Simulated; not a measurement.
Reactions of `[SiH3]C[AsH][SiH3]`.

Calculated with an electronic-structure code (gas phase, PBE0-D4/def2-TZVP geometries, no zero-point term in ΔE). CCSD(T)/CBS is the MP2 limit (def2-TZVPP, def2-QZVPP) plus CCSD(T) − MP2 in def2-TZVPP, frozen cores. This one scheme is used for every species. def2 core potentials past Kr. For As, Ge, Sn outer-core shells are correlated without core-valence functions, which leaves a few kJ/mol of doubt a bond. Scalar relativity is left out up to krypton. Each species was taken in one conformer, which may not be the lowest.

(1) Order these by ΔE at CCSD(T)/CBS, lowest first. (Best estimate.)
A. `[SiH3]C[AsH][SiH3]` + `[NH2][SnH3]` → `[SiH3][NH][SnH3]` + `[SiH3]C[AsH2]`
B. `[SiH3]C[AsH][SiH3]` + `OBF` → `FBOC[SiH3]` + `[SiH3][AsH2]`
C. `[SiH3]C[AsH][SiH3]` + `O[CH2][AlH][Cl]` → `[SiH3]O[CH2][AlH][Cl]` + `C[AsH][SiH3]`
D. `[SiH3]C[AsH][SiH3]` + `C[C](=O)[GeH2][F]` → `O=[C]([SiH3])[GeH2][F]` + `CC[AsH][SiH3]`
E. `[SiH3]C[AsH][SiH3]` + `C=CCC` → `CC[AsH][SiH3]` + `C=CC[SiH3]`
F. `[SiH3]C[AsH][SiH3]` + `[OH][Ge][OH]` → `[OH][Ge][O][SiH3]` + `[SiH3]C[AsH2]`
G. `[SiH3]C[AsH][SiH3]` + `C#CN` → `C#CN[SiH3]` + `[SiH3]C[AsH2]`
H. `[SiH3]C[AsH][SiH3]` + `[OH][SnH3]` → `[SiH3][O][SnH3]` + `C[AsH][SiH3]`

Largest T1 diagnostic: 0.015, for `[OH][Ge][OH]`.

Results:

(1) H (-105.1 kJ/mol), C (-95.8 kJ/mol), F (-79.8 kJ/mol), A (-32.0 kJ/mol), G (-23.2 kJ/mol), E (+7.8 kJ/mol), D (+56.2 kJ/mol), B (+82.5 kJ/mol).

Wall-clock times of runs on species here (5 to 13 atoms): PBE0-D4/def2-TZVPP single point (21 runs), 0.6 to 6 s each; PBE0-D4/def2-TZVP relaxation (21 runs), 4.1 s to 1.9 min each; CCSD(T)/def2-TZVPP single point (21 runs), 3.3 s to 6.6 min each; CCSD(T)/def2-QZVPP single point (3 runs), 80 s to 2.9 min each. They ran on 2 to 4 threads of various AMD EPYC, Arm Neoverse and Intel Xeon processors (where recorded). Some hosts were shared, and the program was a development build.
